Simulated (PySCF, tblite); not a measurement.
Isomers of C3H9NO2Si3. Level: GFN2-xTB in tblite, geometry and Hessian alike; calculated harmonic values, unscaled, isolated species. Errors from tens to a few hundred cm⁻¹ against measured bands are possible. Modes of hydrogen on silicon can be 10 to 20 % off. One conformer each.

Electronic energies: PBE0/pcSseg-1 single points on the GFN2-xTB geometries (PySCF, gas phase).

```json
{"SMILES": "NC(=O)[C@H]1[SiH2][SiH2][SiH2]C1=O", "electronic energy, lowest = 0 (kcal/mol)": "3.7"}
{"SMILES": "N#CC([SiH3])([SiH3])[SiH2]OC=O", "electronic energy, lowest = 0 (kcal/mol)": "0.0"}
{"SMILES": "O=C(O)C#C[SiH2]N([SiH3])[SiH3]", "electronic energy, lowest = 0 (kcal/mol)": "12.2"}
```

Problem. How do GFN2-xTB zero-point energies change the relative energies?

Solution. 
| SMILES | ZPE (kcal/mol) | of it from modes above 1550 cm⁻¹ | electronic (kcal/mol) | with ZPE, lowest = 0 (kcal/mol) | lowest mode (cm⁻¹) | rings |
| --- | --- | --- | --- | --- | --- | --- |
| N#CC([SiH3])([SiH3])[SiH2]OC=O | 65.2 | 36.2 | 0.0 | 0.0 | 24 | 0 |
| NC(=O)[C@H]1[SiH2][SiH2][SiH2]C1=O | 69.2 | 37.9 | 3.7 | 7.7 | 69 | 1 |
| O=C(O)C#C[SiH2]N([SiH3])[SiH3] | 64.6 | 36.4 | 12.2 | 11.6 | 11i | 0 |

The zero-point energies span 4.6 kcal/mol, from `O=C(O)C#C[SiH2]N([SiH3])[SiH3]` to `NC(=O)[C@H]1[SiH2][SiH2][SiH2]C1=O`. Slightly imaginary modes are left out of the zero-point energy: `O=C(O)C#C[SiH2]N([SiH3])[SiH3]` 11.3i, 3.3i cm⁻¹. The order is unchanged.

Problem. And how do the electronic energies of GFN2-xTB itself compare?

Solution. `N#CC([SiH3])([SiH3])[SiH2]OC=O` 0.0; `NC(=O)[C@H]1[SiH2][SiH2][SiH2]C1=O` 27.6; `O=C(O)C#C[SiH2]N([SiH3])[SiH3]` 2.6 kcal/mol, lowest = 0. Against the energies above, taken from the same isomer `N#CC([SiH3])([SiH3])[SiH2]OC=O`, the largest difference is 23.9 kcal/mol.

Wall-clock times with 18 atoms in the input: PBE0/pcSseg-1 NMR shielding in PySCF (3 runs), 84 s to 2.5 min each. They ran on one thread of Arm Neoverse N1 or Intel Xeon at 2.5 GHz. Each time covers all that its run computed. The hosts were shared, so the times are rough.
